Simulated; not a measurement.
Two members of one family (Same ligands, another metal), computed with an electronic-structure code in the gas phase; def2 core potentials for Ag, Au, no spin–orbit coupling. The two geometries come from different levels. Binding counts from free atoms in the multiplicity of their measured ground term, without zero-point energy. Names give formal oxidation states. A dash marks a value that wasn't run or was left out as unsound. The structures are stationary points that may keep the symmetry of their start. Remarks come from the PBE and PBE0 runs and from stability tests at other levels; not every state was tested. A HOMO above zero means that the electron is unbound at that level and held by the basis, or that self-interaction error raises the level; the energy of removing that electron tells which. HOMO above LUMO (over both spins in singlets and doublets, within one spin in higher multiplets; at PBE or PBE0), or a gap under 0.15 eV within one spin, warns that the state may not be the lowest or that an electron is smeared out.

First: Ag(CO)(SiH3) (singlet, charge 0, PBE0-D4/def2-SVP geometry).

Cartesian coordinates in Å:
```
Ag -0.047 0.484 0.726
C -0.179 1.678 2.482
O -0.255 2.315 3.407
Si 0.094 -0.869 -1.282
H 0.209 -2.343 -1.004
H 1.280 -0.536 -2.146
H -1.102 -0.729 -2.182
```

```json
{"level": "PBE-D4/def2-TZVP", "HOMO (eV)": "-5.67", "LUMO (eV)": "-3.47", "gap (eV)": "2.20", "vertical EA (eV)": "–", "binding per atom (eV)": "3.51"}
{"level": "PBE-D4/def2-TZVPD", "HOMO (eV)": "-5.69", "LUMO (eV)": "-3.50", "gap (eV)": "2.19", "vertical EA (eV)": "0.60", "binding per atom (eV)": "3.51"}
{"level": "r2SCAN-D4/def2-TZVPD", "HOMO (eV)": "-5.83", "LUMO (eV)": "-3.33", "gap (eV)": "2.50", "vertical EA (eV)": "0.62", "binding per atom (eV)": "3.46"}
{"level": "PBE0-D4/def2-TZVPD", "HOMO (eV)": "-6.48", "LUMO (eV)": "-2.51", "gap (eV)": "3.98", "vertical EA (eV)": "0.58", "binding per atom (eV)": "3.39"}
{"level": "LC-ωPBE/def2-TZVP", "HOMO (eV)": "-8.82", "LUMO (eV)": "-0.22", "gap (eV)": "8.59", "vertical EA (eV)": "–", "binding per atom (eV)": "3.40"}
```

Metal–donor distances: 1 × C 2.13 Å, 1 × Si 2.43 Å. Remarks: HOMO above zero (-1 doublet).

Second: Au(CO)(SiH3) (singlet, charge 0, PBE-D4/def2-SVP geometry).

```
atom   x (Å)   y (Å)   z (Å)
 Au1   0.118  -0.245  -0.845
  C2  -0.059  -0.992  -2.716
  O3  -0.354  -1.483  -3.708
 Si4   0.081   0.542   1.419
  H5   0.102   2.050   1.491
  H6   1.269   0.045   2.209
  H7  -1.157   0.083   2.150
```

Q: Estimate how these quantities change from the first to the second (second minus first).

A: 
```csv
level,Δ HOMO (eV),Δ LUMO (eV),Δ gap (eV),Δ vertical EA (eV),Δ binding per atom (eV)
PBE-D4/def2-TZVP,-0.89,0.14,1.02,–,0.17
PBE-D4/def2-TZVPD,-0.88,0.12,0.99,0.01,0.17
r2SCAN-D4/def2-TZVPD,-0.94,0.10,1.04,0.02,0.17
PBE0-D4/def2-TZVPD,-0.95,0.04,1.00,0.05,0.16
LC-ωPBE/def2-TZVP,-0.98,-0.03,0.94,–,0.14
```

Metal–donor distances: 1 × C 2.02 Å, 1 × Si 2.40 Å. Remarks: HOMO above zero (-1 doublet), gap within one spin near zero at PBE or PBE0 (-1 doublet).

Timing: 24 timed runs behind this (inputs of 7 atoms) needed 0.8 to 44 s of wall time each (median 2.1 s), on 4 threads of Arm Neoverse V2 or Intel Xeon Platinum 8488C. For example: PBE0-D4/def2-TZVP single point (2 runs), 0.95 to 1.4 s each; LC-wPBE/def2-TZVP single point (2 runs), 1.4 s each; PBE-D4/def2-TZVPD single point (4 runs), 1.1 to 17 s each; r2SCAN-D4/def2-TZVPD single point (4 runs), 1.8 to 44 s each; PBE-D4/def2-SVP relaxation, 14 s; PBE0-D4/def2-SVP relaxation, 28 s. Launch command: `dft run in.yaml --threads 4 --pin off --events-out ev --progress --plain --max-ram 3916MiB`. This isn't a like-for-like benchmark. The hosts were shared, and the program was a development build.
